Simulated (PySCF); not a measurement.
PySCF input for C3H10Si2, SMILES [SiH3][C@H]1C[C@@H]1[SiH3], r2SCAN/def2-TZVP. Coordinates come from a ωB97X-D3(BJ)/def2-SVP optimisation. The structure was generated by enumeration; whether it is a known compound was not checked.

```python
import numpy as np
from pyscf import gto, scf, dft, lo
from pyscf.data import radii
from pyscf.prop.polarizability import rks as pol

mol = gto.M(
    atom='''
    Si    2.26843962   -0.03156555    0.39696737
    C     0.56666047    0.50886726   -0.15042633
    C    -0.00000000    0.00000000   -1.45027519
    C    -0.56666048   -0.50886727   -0.15042633
    Si   -2.26843962    0.03156555    0.39696737
    H     2.48689809   -1.42911608   -0.08546703
    H     3.33055151    0.85053590   -0.17273042
    H     2.38836200   -0.01013686    1.88537431
    H     0.28366590    1.53558889    0.11620246
    H     0.60447082   -0.69107952   -2.04753898
    H    -0.60447082    0.69107953   -2.04753898
    H    -0.28366590   -1.53558890    0.11620244
    H    -3.33055152   -0.85053591   -0.17273041
    H    -2.48689810    1.42911608   -0.08546701
    H    -2.38836200    0.01013685    1.88537431
    ''',
    basis='def2-TZVP',
    charge=0,
    spin=0,
    symmetry=True,
    max_memory=1600,
    verbose=4,
)
mf = dft.RKS(mol, xc='r2scan').density_fit(auxbasis='def2-universal-jkfit')
mf.grids.level = 4
mf.conv_tol = 1e-10
mf.max_cycle = 100
mf.kernel()
mf.analyze()

# [left out here: the lines that compute and print the populations, bond orders and multipoles]
```

Log of the run:

```
PySCF version 2.14.0

[INPUT] verbose = 4
[INPUT] num. atoms = 15
[INPUT] num. electrons = 56
[INPUT] charge = 0
[INPUT] spin (= nelec alpha-beta = 2S) = 0
[INPUT] symmetry True subgroup None
[INPUT] Mole.unit = angstrom
[INPUT] Symbol           X                Y                Z      unit          X                Y                Z       unit  Magmom
[INPUT]  1 Si     2.268439620000  -0.031565550000   0.396967370000 AA    4.286729611912  -0.059650244471   0.750159609689 Bohr   0.0
[INPUT]  2 C      0.566660470000   0.508867260000  -0.150426330000 AA    1.070833093917   0.961619755158  -0.284264565623 Bohr   0.0
[INPUT]  3 C      0.000000000000   0.000000000000  -1.450275190000 AA    0.000000000000   0.000000000000  -2.740622914352 Bohr   0.0
[INPUT]  4 C     -0.566660480000  -0.508867270000  -0.150426330000 AA   -1.070833112815  -0.961619774055  -0.284264565623 Bohr   0.0
[INPUT]  5 Si    -2.268439620000   0.031565550000   0.396967370000 AA   -4.286729611912   0.059650244471   0.750159609689 Bohr   0.0
[INPUT]  6 H      2.486898090000  -1.429116080000  -0.085467030000 AA    4.699556289804  -2.700637991412  -0.161509279380 Bohr   0.0
[INPUT]  7 H      3.330551510000   0.850535900000  -0.172730420000 AA    6.293830197657   1.607279910110  -0.326413187181 Bohr   0.0
[INPUT]  8 H      2.388362000000  -0.010136860000   1.885374310000 AA    4.513350066318  -0.019155889163   3.562841088191 Bohr   0.0
[INPUT]  9 H      0.283665900000   1.535588890000   0.116202460000 AA    0.536050861878   2.901842442025   0.219590824401 Bohr   0.0
[INPUT] 10 H      0.604470820000  -0.691079520000  -2.047538980000 AA    1.142284300091  -1.305951023096  -3.869287901571 Bohr   0.0
[INPUT] 11 H     -0.604470820000   0.691079530000  -2.047538980000 AA   -1.142284300091   1.305951041993  -3.869287901571 Bohr   0.0
[INPUT] 12 H     -0.283665900000  -1.535588900000   0.116202440000 AA   -0.536050861878  -2.901842460922   0.219590786606 Bohr   0.0
[...]
MO #220 (A #111), energy= 6.24391453361575 occ= 0
MO #221 (A #112), energy= 6.59042961086436 occ= 0
MO #222 (B #110), energy= 6.60635468401821 occ= 0
MO #223 (A #113), energy= 11.1382296011919 occ= 0
MO #224 (B #111), energy= 11.1496040456762 occ= 0
MO #225 (B #112), energy= 22.3509989290413 occ= 0
MO #226 (A #114), energy= 22.3932031352498 occ= 0
MO #227 (A #115), energy= 22.4491295629036 occ= 0
 ** Mulliken pop on meta-lowdin orthogonal AOs  **
 ** Mulliken pop  **
pop of  0 Si 1s           1.99998
pop of  0 Si 2s           1.99976
pop of  0 Si 3s           1.06878
pop of  0 Si 4s           0.00292
pop of  0 Si 5s           0.00016
pop of  0 Si 2px          1.99989
pop of  0 Si 2py          1.99989
pop of  0 Si 2pz          1.99989
pop of  0 Si 3px          0.72537
pop of  0 Si 3py          0.81962
pop of  0 Si 3pz          0.83158
pop of  0 Si 4px          0.00794
pop of  0 Si 4py          0.00814
pop of  0 Si 4pz          0.00790
pop of  0 Si 5px          0.00082
pop of  0 Si 5py          0.00039
pop of  0 Si 5pz          0.00039
pop of  0 Si 6px          0.00007
pop of  0 Si 6py          0.00004
pop of  0 Si 6pz          0.00004
pop of  0 Si 3dxy         0.00467
pop of  0 Si 3dyz         0.00331
pop of  0 Si 3dz^2        0.00821
pop of  0 Si 3dxz         0.00403
pop of  0 Si 3dx2-y2      0.00585
pop of  0 Si 4dxy         0.00192
pop of  0 Si 4dyz         0.00051
pop of  0 Si 4dz^2        0.00231
pop of  0 Si 4dxz         0.00098
pop of  0 Si 4dx2-y2      0.00146
pop of  0 Si 4f-3         0.00069
pop of  0 Si 4f-2         0.00016
pop of  0 Si 4f-1         0.00004
pop of  0 Si 4f+0         0.00108
pop of  0 Si 4f+1         0.00012
pop of  0 Si 4f+2         0.00009
pop of  0 Si 4f+3         0.00026
pop of  1 C 1s            1.99991
pop of  1 C 2s            1.03990
pop of  1 C 3s            0.00165
pop of  1 C 4s            0.00188
pop of  1 C 5s            0.00018
pop of  1 C 2px           1.10948
pop of  1 C 2py           1.07351
pop of  1 C 2pz           1.08964
pop of  1 C 3px           0.00153
pop of  1 C 3py           0.00209
pop of  1 C 3pz           0.00233
pop of  1 C 4px           0.00094
pop of  1 C 4py           0.00042
pop of  1 C 4pz           0.00036
pop of  1 C 3dxy          0.00188
pop of  1 C 3dyz          0.00132
pop of  1 C 3dz^2         0.00106
pop of  1 C 3dxz          0.00135
pop of  1 C 3dx2-y2       0.00053
pop of  1 C 4dxy          0.00031
pop of  1 C 4dyz          0.00011
pop of  1 C 4dz^2         0.00030
pop of  1 C 4dxz          0.00032
pop of  1 C 4dx2-y2       0.00045
pop of  1 C 4f-3          0.00058
pop of  1 C 4f-2          0.00042
pop of  1 C 4f-1          0.00013
pop of  1 C 4f+0          0.00053
pop of  1 C 4f+1          0.00017
pop of  1 C 4f+2          0.00025
pop of  1 C 4f+3          0.00043
pop of  2 C 1s            1.99991
pop of  2 C 2s            1.00287
pop of  2 C 3s            0.00233
pop of  2 C 4s            0.00099
pop of  2 C 5s            0.00010
pop of  2 C 2px           1.11024
pop of  2 C 2py           1.12276
pop of  2 C 2pz           0.95660
pop of  2 C 3px           0.00222
pop of  2 C 3py           0.00211
pop of  2 C 3pz           0.00414
pop of  2 C 4px           0.00050
pop of  2 C 4py           0.00031
pop of  2 C 4pz           0.00024
pop of  2 C 3dxy          0.00165
pop of  2 C 3dyz          0.00061
pop of  2 C 3dz^2         0.00359
pop of  2 C 3dxz          0.00075
pop of  2 C 3dx2-y2       0.00043
pop of  2 C 4dxy          0.00017
pop of  2 C 4dyz          0.00046
pop of  2 C 4dz^2         0.00010
pop of  2 C 4dxz          0.00036
pop of  2 C 4dx2-y2       0.00004
pop of  2 C 4f-3          0.00012
pop of  2 C 4f-2          0.00114
pop of  2 C 4f-1          0.00011
pop of  2 C 4f+0          0.00061
pop of  2 C 4f+1          0.00008
pop of  2 C 4f+2          0.00002
pop of  2 C 4f+3          0.00016
pop of  3 C 1s            1.99991
pop of  3 C 2s            1.03990
pop of  3 C 3s            0.00165
pop of  3 C 4s            0.00188
pop of  3 C 5s            0.00018
pop of  3 C 2px           1.10948
pop of  3 C 2py           1.07351
pop of  3 C 2pz           1.08964
pop of  3 C 3px           0.00153
pop of  3 C 3py           0.00209
pop of  3 C 3pz           0.00233
pop of  3 C 4px           0.00094
pop of  3 C 4py           0.00042
pop of  3 C 4pz           0.00036
pop of  3 C 3dxy          0.00188
pop of  3 C 3dyz          0.00132
pop of  3 C 3dz^2         0.00106
pop of  3 C 3dxz          0.00135
pop of  3 C 3dx2-y2       0.00053
pop of  3 C 4dxy          0.00031
pop of  3 C 4dyz          0.00011
pop of  3 C 4dz^2         0.00030
pop of  3 C 4dxz          0.00032
pop of  3 C 4dx2-y2       0.00045
pop of  3 C 4f-3          0.00058
pop of  3 C 4f-2          0.00042
pop of  3 C 4f-1          0.00013
pop of  3 C 4f+0          0.00053
pop of  3 C 4f+1          0.00017
pop of  3 C 4f+2          0.00025
pop of  3 C 4f+3          0.00043
pop of  4 Si 1s           1.99998
pop of  4 Si 2s           1.99976
pop of  4 Si 3s           1.06878
pop of  4 Si 4s           0.00292
pop of  4 Si 5s           0.00016
pop of  4 Si 2px          1.99989
pop of  4 Si 2py          1.99989
pop of  4 Si 2pz          1.99989
pop of  4 Si 3px          0.72537
pop of  4 Si 3py          0.81962
pop of  4 Si 3pz          0.83158
pop of  4 Si 4px          0.00794
pop of  4 Si 4py          0.00814
pop of  4 Si 4pz          0.00790
pop of  4 Si 5px          0.00082
pop of  4 Si 5py          0.00039
pop of  4 Si 5pz          0.00039
pop of  4 Si 6px          0.00007
pop of  4 Si 6py          0.00004
pop of  4 Si 6pz          0.00004
pop of  4 Si 3dxy         0.00467
pop of  4 Si 3dyz         0.00331
pop of  4 Si 3dz^2        0.00821
pop of  4 Si 3dxz         0.00403
pop of  4 Si 3dx2-y2      0.00585
pop of  4 Si 4dxy         0.00192
pop of  4 Si 4dyz         0.00051
pop of  4 Si 4dz^2        0.00231
pop of  4 Si 4dxz         0.00098
pop of  4 Si 4dx2-y2      0.00146
pop of  4 Si 4f-3         0.00069
pop of  4 Si 4f-2         0.00016
pop of  4 Si 4f-1         0.00004
pop of  4 Si 4f+0         0.00108
pop of  4 Si 4f+1         0.00012
pop of  4 Si 4f+2         0.00009
pop of  4 Si 4f+3         0.00026
pop of  5 H 1s            1.09260
pop of  5 H 2s            0.00265
pop of  5 H 3s            0.00057
pop of  5 H 2px           0.00010
pop of  5 H 2py           0.00308
pop of  5 H 2pz           0.00038
pop of  6 H 1s            1.08925
pop of  6 H 2s            0.00322
pop of  6 H 3s            0.00063
pop of  6 H 2px           0.00177
pop of  6 H 2py           0.00135
pop of  6 H 2pz           0.00057
pop of  7 H 1s            1.08914
pop of  7 H 2s            0.00318
pop of  7 H 3s            0.00062
pop of  7 H 2px           0.00006
pop of  7 H 2py           0.00002
pop of  7 H 2pz           0.00362
pop of  8 H 1s            0.86969
pop of  8 H 2s            0.00412
pop of  8 H 3s            0.00232
pop of  8 H 2px           0.00025
pop of  8 H 2py           0.00060
pop of  8 H 2pz           0.00026
pop of  9 H 1s            0.87091
pop of  9 H 2s            0.00446
pop of  9 H 3s            0.00240
pop of  9 H 2px           0.00035
pop of  9 H 2py           0.00042
pop of  9 H 2pz           0.00035
pop of  10 H 1s           0.87091
pop of  10 H 2s           0.00446
pop of  10 H 3s           0.00240
pop of  10 H 2px          0.00035
pop of  10 H 2py          0.00042
pop of  10 H 2pz          0.00035
pop of  11 H 1s           0.86969
pop of  11 H 2s           0.00412
pop of  11 H 3s           0.00232
pop of  11 H 2px          0.00025
pop of  11 H 2py          0.00060
pop of  11 H 2pz          0.00026
pop of  12 H 1s           1.08925
pop of  12 H 2s           0.00322
pop of  12 H 3s           0.00063
pop of  12 H 2px          0.00177
pop of  12 H 2py          0.00135
pop of  12 H 2pz          0.00057
pop of  13 H 1s           1.09260
pop of  13 H 2s           0.00265
pop of  13 H 3s           0.00057
pop of  13 H 2px          0.00010
pop of  13 H 2py          0.00308
pop of  13 H 2pz          0.00038
pop of  14 H 1s           1.08914
pop of  14 H 2s           0.00318
pop of  14 H 3s           0.00062
pop of  14 H 2px          0.00006
pop of  14 H 2py          0.00002
pop of  14 H 2pz          0.00362
 [note: PySCF takes these on meta-Lowdin orbitals]
 ** Mulliken atomic charges  **
charge of    0Si =      0.49076
charge of    1C =     -0.33395
charge of    2C =     -0.21572
charge of    3C =     -0.33395
charge of    4Si =      0.49076
charge of    5H =     -0.09938
charge of    6H =     -0.09679
charge of    7H =     -0.09664
charge of    8H =      0.12276
charge of    9H =      0.12110
charge of   10H =      0.12110
charge of   11H =      0.12276
charge of   12H =     -0.09679
charge of   13H =     -0.09938
charge of   14H =     -0.09664
Dipole moment(X, Y, Z, Debye): -0.00000,  0.00000, -0.52050
Mulliken charges [ 0.2346 -0.2171 -0.2163 -0.2171  0.2346 -0.048  -0.0454 -0.0431  0.111
  0.1161  0.1161  0.111  -0.0454 -0.048  -0.0431] spin [0. 0. 0. 0. 0. 0. 0. 0. 0. 0. 0. 0. 0. 0. 0.]
lowdin charges [ 0.2858 -0.3441 -0.2173 -0.3441  0.2858 -0.0344 -0.0405 -0.0399  0.1488
  0.133   0.133   0.1488 -0.0405 -0.0344 -0.0399] spin [0. 0. 0. 0. 0. 0. 0. 0. 0. 0. 0. 0. 0. 0. 0.]
meta_lowdin charges [ 0.4908 -0.3339 -0.2157 -0.3339  0.4908 -0.0994 -0.0968 -0.0966  0.1228
  0.1211  0.1211  0.1228 -0.0968 -0.0994 -0.0966] spin [0. 0. 0. 0. 0. 0. 0. 0. 0. 0. 0. 0. 0. 0. 0.]
IAO charges [ 0.6324 -0.4181 -0.271  -0.4181  0.6324 -0.1287 -0.1256 -0.1257  0.1515
  0.1498  0.1498  0.1515 -0.1256 -0.1287 -0.1257] spin [0. 0. 0. 0. 0. 0. 0. 0. 0. 0. 0. 0. 0. 0. 0.]
bond order Si1-C2: Mayer 1.012, Wiberg (Lowdin) 1.139
bond order Si1-C3: Mayer 0.041, Wiberg (Lowdin) 0.161
bond order C2-C3: Mayer 0.954, Wiberg (Lowdin) 1.239
bond order Si1-C4: Mayer 0.042, Wiberg (Lowdin) 0.161
bond order C2-C4: Mayer 0.891, Wiberg (Lowdin) 1.185
bond order C3-C4: Mayer 0.954, Wiberg (Lowdin) 1.239
bond order C2-Si5: Mayer 0.042, Wiberg (Lowdin) 0.161
bond order C3-Si5: Mayer 0.041, Wiberg (Lowdin) 0.161
bond order C4-Si5: Mayer 1.012, Wiberg (Lowdin) 1.139
bond order Si1-H6: Mayer 0.933, Wiberg (Lowdin) 0.938
bond order Si1-H7: Mayer 0.948, Wiberg (Lowdin) 0.950
bond order Si1-H8: Mayer 0.949, Wiberg (Lowdin) 0.951
bond order C2-H9: Mayer 0.938, Wiberg (Lowdin) 0.814
bond order C3-H10: Mayer 0.954, Wiberg (Lowdin) 0.865
bond order C3-H11: Mayer 0.954, Wiberg (Lowdin) 0.865
bond order C4-H12: Mayer 0.938, Wiberg (Lowdin) 0.814
bond order Si5-H13: Mayer 0.948, Wiberg (Lowdin) 0.950
bond order Si5-H14: Mayer 0.933, Wiberg (Lowdin) 0.938
bond order Si5-H15: Mayer 0.949, Wiberg (Lowdin) 0.951
dipole / D [-0.      0.     -0.5205] traceless quadrupole (Buckingham) / D A [[-4.1907 -0.484   0.    ]
 [-0.484   2.9821 -0.    ]
 [ 0.     -0.      1.2087]]
ESP charges [ 0.1711 -0.1057 -0.4682 -0.1057  0.1711 -0.0487 -0.0519 -0.0614  0.1378
  0.1929  0.1929  0.1378 -0.0519 -0.0487 -0.0614]
Isotropic polarizability 89.3210411651
Polarizability anisotropy 28.4447831235
```

The run converged.

Cost: around 8 core-minutes (rough).
